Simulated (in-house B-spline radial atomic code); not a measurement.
Ionisation energies along the 7-electron series, configuration [He] 2s2 2p3, as differences of self-consistent energies. NIST's values go from ground level to ground level; the uncertainty of those that are theory runs from under 0.1 % in few-electron ions to several per cent in heavy many-electron ones. Computed with a B-spline radial code for spherical atoms: non-relativistic Hartree-Fock, average of the configuration, point nuclei.

This level leaves out relativity, spin-orbit splitting included, which matters for heavy ions.

```json
{"ion": "Er61+", "configuration after": "[He] 2s2 2p2", "ionisation energy (eV)": "13723.2", "IE/(q+1)² (eV)": "3.57", "-ε less Coulomb ΔSCF (eV)": "1.6187", "tabulated value (eV)": "13855", "computed minus tabulated (eV)": "-132"}
{"ion": "Tm62+", "configuration after": "[He] 2s2 2p2", "ionisation energy (eV)": "14158.9", "IE/(q+1)² (eV)": "3.5674", "-ε less Coulomb ΔSCF (eV)": "1.6187", "tabulated value (eV)": "14300", "computed minus tabulated (eV)": "-141"}
{"ion": "Yb63+", "configuration after": "[He] 2s2 2p2", "ionisation energy (eV)": "?", "IE/(q+1)² (eV)": "?", "-ε less Coulomb ΔSCF (eV)": "?", "tabulated value (eV)": "?", "computed minus tabulated (eV)": "?"}
{"ion": "Lu64+", "configuration after": "[He] 2s2 2p2", "ionisation energy (eV)": "15050.7", "IE/(q+1)² (eV)": "3.5623", "-ε less Coulomb ΔSCF (eV)": "1.6188", "tabulated value (eV)": "15211", "computed minus tabulated (eV)": "-160"}
{"ion": "Hf65+", "configuration after": "[He] 2s2 2p2", "ionisation energy (eV)": "15506.8", "IE/(q+1)² (eV)": "3.5599", "-ε less Coulomb ΔSCF (eV)": "1.6189", "tabulated value (eV)": "15680", "computed minus tabulated (eV)": "-173"}
{"ion": "Ta66+", "configuration after": "[He] 2s2 2p2", "ionisation energy (eV)": "15969.8", "IE/(q+1)² (eV)": "3.5575", "-ε less Coulomb ΔSCF (eV)": "1.6189", "tabulated value (eV)": "16150", "computed minus tabulated (eV)": "-180"}
{"ion": "W67+", "configuration after": "[He] 2s2 2p2", "ionisation energy (eV)": "16439.5", "IE/(q+1)² (eV)": "3.5553", "-ε less Coulomb ΔSCF (eV)": "1.619", "tabulated value (eV)": "16588", "computed minus tabulated (eV)": "-149"}
{"ion": "Re68+", "configuration after": "[He] 2s2 2p2", "ionisation energy (eV)": "?", "IE/(q+1)² (eV)": "?", "-ε less Coulomb ΔSCF (eV)": "?", "tabulated value (eV)": "?", "computed minus tabulated (eV)": "?"}
{"ion": "Os69+", "configuration after": "[He] 2s2 2p2", "ionisation energy (eV)": "?", "IE/(q+1)² (eV)": "?", "-ε less Coulomb ΔSCF (eV)": "?", "tabulated value (eV)": "?", "computed minus tabulated (eV)": "?"}
{"ion": "Ir70+", "configuration after": "[He] 2s2 2p2", "ionisation energy (eV)": "17889.5", "IE/(q+1)² (eV)": "3.5488", "-ε less Coulomb ΔSCF (eV)": "1.6191", "tabulated value (eV)": "18120", "computed minus tabulated (eV)": "-231"}
{"ion": "Pt71+", "configuration after": "[He] 2s2 2p2", "ionisation energy (eV)": "18386.4", "IE/(q+1)² (eV)": "3.5468", "-ε less Coulomb ΔSCF (eV)": "1.6192", "tabulated value (eV)": "18630", "computed minus tabulated (eV)": "-244"}
{"ion": "Au72+", "configuration after": "[He] 2s2 2p2", "ionisation energy (eV)": "18890.2", "IE/(q+1)² (eV)": "3.5448", "-ε less Coulomb ΔSCF (eV)": "1.6192", "tabulated value (eV)": "19150", "computed minus tabulated (eV)": "-260"}
{"ion": "Hg73+", "configuration after": "[He] 2s2 2p2", "ionisation energy (eV)": "19400.7", "IE/(q+1)² (eV)": "3.5429", "-ε less Coulomb ΔSCF (eV)": "1.6193", "tabulated value (eV)": "19680", "computed minus tabulated (eV)": "-279"}
{"ion": "Tl74+", "configuration after": "[He] 2s2 2p2", "ionisation energy (eV)": "19918.1", "IE/(q+1)² (eV)": "3.541", "-ε less Coulomb ΔSCF (eV)": "1.6193", "tabulated value (eV)": "20210", "computed minus tabulated (eV)": "-292"}
{"ion": "Pb75+", "configuration after": "[He] 2s2 2p2", "ionisation energy (eV)": "20442.2", "IE/(q+1)² (eV)": "3.5392", "-ε less Coulomb ΔSCF (eV)": "1.6193", "tabulated value (eV)": "20750", "computed minus tabulated (eV)": "-308"}
{"ion": "Bi76+", "configuration after": "[He] 2s2 2p2", "ionisation energy (eV)": "20973.2", "IE/(q+1)² (eV)": "3.5374", "-ε less Coulomb ΔSCF (eV)": "1.6194", "tabulated value (eV)": "21300", "computed minus tabulated (eV)": "-327"}
{"ion": "Po77+", "configuration after": "[He] 2s2 2p2", "ionisation energy (eV)": "21510.9", "IE/(q+1)² (eV)": "3.5357", "-ε less Coulomb ΔSCF (eV)": "1.6194", "tabulated value (eV)": "21860", "computed minus tabulated (eV)": "-349"}
{"ion": "At78+", "configuration after": "[He] 2s2 2p2", "ionisation energy (eV)": "22055.5", "IE/(q+1)² (eV)": "3.534", "-ε less Coulomb ΔSCF (eV)": "1.6195", "tabulated value (eV)": "22420", "computed minus tabulated (eV)": "-365"}
```

**Question.** Fill in the row of Yb63+.

**Answer.** ionisation energy (eV): 14601.4; IE/(q+1)² (eV): 3.5648; -ε less Coulomb ΔSCF (eV): 1.6188; tabulated value (eV): 14752; computed minus tabulated (eV): -151.

**Question.** Fill in the row of Re68+.

**Answer.** ionisation energy (eV): 16916.0; IE/(q+1)² (eV): 3.553; -ε less Coulomb ΔSCF (eV): 1.619; tabulated value (eV): 17120; computed minus tabulated (eV): -204.

**Question.** Fill in the row of Os69+.

**Answer.** ionisation energy (eV): 17399.3; IE/(q+1)² (eV): 3.5509; -ε less Coulomb ΔSCF (eV): 1.6191; tabulated value (eV): 17620; computed minus tabulated (eV): -221.

Time and hardware: 36 timed runs behind this needed 0.02 to 0.08 s of wall time each (median 0.04 s), on one thread (processor not recorded).
